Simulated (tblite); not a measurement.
Parent: `[N:1]#[C:2][C@H:3]1[CH2:4][CH2:5][SiH2:6][O:7][CH2:8]1` with C2–C3–C4–C5 -169°, C3–C4–C5–Si6 -54°, C4–C5–Si6–O7 36°, C5–Si6–O7–C8 -35°, C5H9NOSi.

Computed geometry: GFN2-xTB, gas phase. One conformer each, not checked by frequencies here.

| coordinate of the parent | value |
| --- | --- |
| N1≡C2 | 1.143 Å |
| C2–C3 | 1.442 Å |
| C3–C4 | 1.538 Å |
| C4–C5 | 1.529 Å |
| C5–Si6 | 1.907 Å |
| Si6–O7 | 1.630 Å |
| O7–C8 | 1.395 Å |
| C3–C8 | 1.538 Å |
| N1–C2–C3 | 178.9° |
| C2–C3–C4 | 109.9° |
| C2–C3–C8 | 109.3° |
| C4–C3–C8 | 112.0° |
| C3–C4–C5 | 111.1° |
| C4–C5–Si6 | 108.7° |
| C5–Si6–O7 | 105.4° |
| Si6–O7–C8 | 123.7° |
| C3–C8–O7 | 111.9° |

Question: How does the shared frame change in `[N:1]#[C:2][C@@H:3]1[CH:4]=[CH:5][SiH2:6][O:7][CH2:8]1` with C2–C3–C4–C5 -157°, C4–C5–Si6–O7 6°, C5–Si6–O7–C8 21°, Si6–O7–C8–C3 -54°, C5H7NOSi? Atoms pair as N1 = N1, C2 = C2, C3 = C3, C4 = C4, C5 = C5, Si6 = Si6, O7 = O7, C8 = C8 (parent first).

Answer: 
| parent | relative | value in the relative | change |
| --- | --- | --- | --- |
| N1≡C2 | N1≡C2 | 1.143 Å | 0.000 |
| C2–C3 | C2–C3 | 1.443 Å | +0.001 |
| C3–C4 | C3–C4 | 1.513 Å | -0.025 |
| C4–C5 | C4=C5 | 1.327 Å | -0.202 |
| C5–Si6 | C5–Si6 | 1.882 Å | -0.025 |
| Si6–O7 | Si6–O7 | 1.635 Å | +0.005 |
| O7–C8 | O7–C8 | 1.394 Å | -0.001 |
| C3–C8 | C3–C8 | 1.541 Å | +0.003 |
| N1–C2–C3 | N1–C2–C3 | 178.9° | 0.0 |
| C2–C3–C4 | C2–C3–C4 | 110.1° | +0.2 |
| C2–C3–C8 | C2–C3–C8 | 109.3° | 0.0 |
| C4–C3–C8 | C4–C3–C8 | 112.9° | +0.9 |
| C3–C4–C5 | C3–C4–C5 | 123.0° | +11.9 |
| C4–C5–Si6 | C4–C5–Si6 | 119.7° | +11.0 |
| C5–Si6–O7 | C5–Si6–O7 | 103.9° | -1.5 |
| Si6–O7–C8 | Si6–O7–C8 | 121.8° | -1.9 |
| C3–C8–O7 | C3–C8–O7 | 111.8° | -0.1 |

Of the parent's bonds, C4–C5 changes most (-0.202 Å). Point group C1 → C1.

Question: How does the shared frame change in `[CH2:1]=[CH:2][C@@:3]1([C:4]#[N:5])[CH2:6][CH2:7][SiH2:8][O:9][CH2:10]1` with C1–C2–C3–C4 121°, C2–C3–C6–C7 59°, C3–C6–C7–Si8 55°, C6–C7–Si8–O9 -36°, C7–Si8–O9–C10 33°, C7H11NOSi? Atoms pair as N1 = N5, C2 = C4, C3 = C3, C4 = C6, C5 = C7, Si6 = Si8, O7 = O9, C8 = C10 (parent first).

Answer: 
| parent | relative | value in the relative | change |
| --- | --- | --- | --- |
| N1≡C2 | N5≡C4 | 1.143 Å | 0.000 |
| C2–C3 | C4–C3 | 1.450 Å | +0.008 |
| C3–C4 | C3–C6 | 1.547 Å | +0.009 |
| C4–C5 | C6–C7 | 1.529 Å | 0.000 |
| C5–Si6 | C7–Si8 | 1.904 Å | -0.003 |
| Si6–O7 | Si8–O9 | 1.628 Å | -0.002 |
| O7–C8 | O9–C10 | 1.394 Å | -0.001 |
| C3–C8 | C3–C10 | 1.541 Å | +0.003 |
| N1–C2–C3 | N5–C4–C3 | 179.3° | +0.4 |
| C2–C3–C4 | C4–C3–C6 | 108.0° | -1.9 |
| C2–C3–C8 | C4–C3–C10 | 106.9° | -2.4 |
| C4–C3–C8 | C6–C3–C10 | 111.1° | -0.9 |
| C3–C4–C5 | C3–C6–C7 | 111.8° | +0.7 |
| C4–C5–Si6 | C6–C7–Si8 | 108.7° | 0.0 |
| C5–Si6–O7 | C7–Si8–O9 | 105.6° | +0.2 |
| Si6–O7–C8 | Si8–O9–C10 | 124.0° | +0.3 |
| C3–C8–O7 | C3–C10–O9 | 113.5° | +1.6 |

Of the parent's bonds, C2–C3 and C3–C4 change most and about equally (+0.008 to +0.009 Å). Bonds of the relative outside the shared frame: C1=C2 1.319, C2–C3 1.512 Å. Point group C1 → C1.

Question: How does the shared frame change in `[N:1]#[C:2][C:3]1=[CH:4][CH2:5][SiH2:6][O:7][CH2:8]1` with C3–C4–C5–Si6 42°, C4–C5–Si6–O7 -42°, C5–Si6–O7–C8 9°, Si6–O7–C8–C3 29°, C5H7NOSi? Atoms pair as N1 = N1, C2 = C2, C3 = C3, C4 = C4, C5 = C5, Si6 = Si6, O7 = O7, C8 = C8 (parent first).

Answer: 
```
   parent   relative  value in the relative  change
    N1≡C2      N1≡C2                1.148 Å  +0.005
    C2–C3      C2–C3                1.409 Å  -0.033
    C3–C4      C3=C4                1.341 Å  -0.197
    C4–C5      C4–C5                1.481 Å  -0.048
   C5–Si6     C5–Si6                1.917 Å  +0.010
   Si6–O7     Si6–O7                1.623 Å  -0.007
    O7–C8      O7–C8                1.404 Å  +0.009
    C3–C8      C3–C8                1.507 Å  -0.031
 N1–C2–C3   N1–C2–C3                 179.3°    +0.4
 C2–C3–C4   C2–C3–C4                 120.9°   +11.0
 C2–C3–C8   C2–C3–C8                 116.1°    +6.8
 C4–C3–C8   C4–C3–C8                 123.0°   +11.0
 C3–C4–C5   C3–C4–C5                 122.7°   +11.6
C4–C5–Si6  C4–C5–Si6                 107.0°    -1.7
C5–Si6–O7  C5–Si6–O7                 102.7°    -2.7
Si6–O7–C8  Si6–O7–C8                 125.6°    +1.9
 C3–C8–O7   C3–C8–O7                 113.7°    +1.8
```

Of the parent's bonds, C3–C4 changes most (-0.197 Å). Point group C1 → C1.

Time and hardware: 4 timed runs behind this (GFN2-xTB geometry optimisation; inputs of 15 to 21 atoms) took 1.3 to 2.8 s of wall time each, on one thread of Intel Xeon at 2.5 GHz. The hosts were shared with other jobs, which can slow a run.
